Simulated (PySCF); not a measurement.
## Simulated absorption spectrum

Species: C3H7N3Si.
SMILES: `Cn1cnnc1[SiH3]`

Theory: TDDFT CAM-B3LYP/def2-SVPD, vertical, gas phase, core orbitals frozen in the response (PySCF). Geometry: GFN2-xTB; no solvent, vibrations or thermal averaging.

Computed states:

```tsv
state	E (eV)	f
S1	5.57	0.0004
S2	6.34	0.011
S3	6.64	0.251
S4	7.03	0.016
S5	7.04	0.0068
S6	7.17	0.0083
S7	7.32	0.0032
S8	7.74	0.0039
```

Each state is given a Gaussian of 0.4 eV full width at half maximum, with ε(max) = 2.175×10⁸ f / Δν̃ (Δν̃ the width in cm⁻¹). The width is an assumption, not a result. The curve ends short of the highest state used, and states not computed would add to its high-energy end.

**Question.** What does the envelope look like, and where are its maxima?

**Answer.** 
(E (eV), ε (L mol⁻¹ cm⁻¹)): (4.97, 0), (5.07, 0), (5.16, 1), (5.25, 5), (5.35, 12), (5.44, 20), (5.54, 27), (5.63, 26), (5.73, 19), (5.82, 16), (5.91, 36), (6.01, 134), (6.10, 391), (6.20, 1148), (6.29, 2810), (6.38, 6106), (6.48, 11566), (6.57, 15969), (6.67, 16845), (6.76, 13469), (6.86, 8157), (6.95, 4717), (7.04, 3020), (7.14, 2141)

Maxima: 223 nm (5.57 eV), ε about 27, made up of S1 (100%); 187 nm (6.64 eV), ε about 17000, made up of S3 (98%) (ε in L mol⁻¹ cm⁻¹; maxima over ε = 5, shares over 10%).

**Question.** On this curve, what absorbance would a 10⁻³ mol/L sample give at 222 nm over a 1 cm path?

**Answer.** 222 nm is 5.585 eV, where ε is about 27 L mol⁻¹ cm⁻¹, so A = ε c l ≈ 0.027 (Beer–Lambert, with the gas-phase spectrum and the assumed width).

**Question.** Does any computed singlet lie in the visible range?

**Answer.** No computed singlet lies in the visible range (380 to 750 nm); the lowest, at 223 nm, stands 2.31 eV above its violet end (3.26 eV).

**Question.** Coming from long wavelengths, where does ε first pass 100 L mol⁻¹ cm⁻¹?

**Answer.** At about 207 nm (5.99 eV), 0.42 eV above S1.

The TDDFT CAM-B3LYP/def2-SVPD run behind this (14 atoms in its input) took 38 s on one thread (processor not recorded).
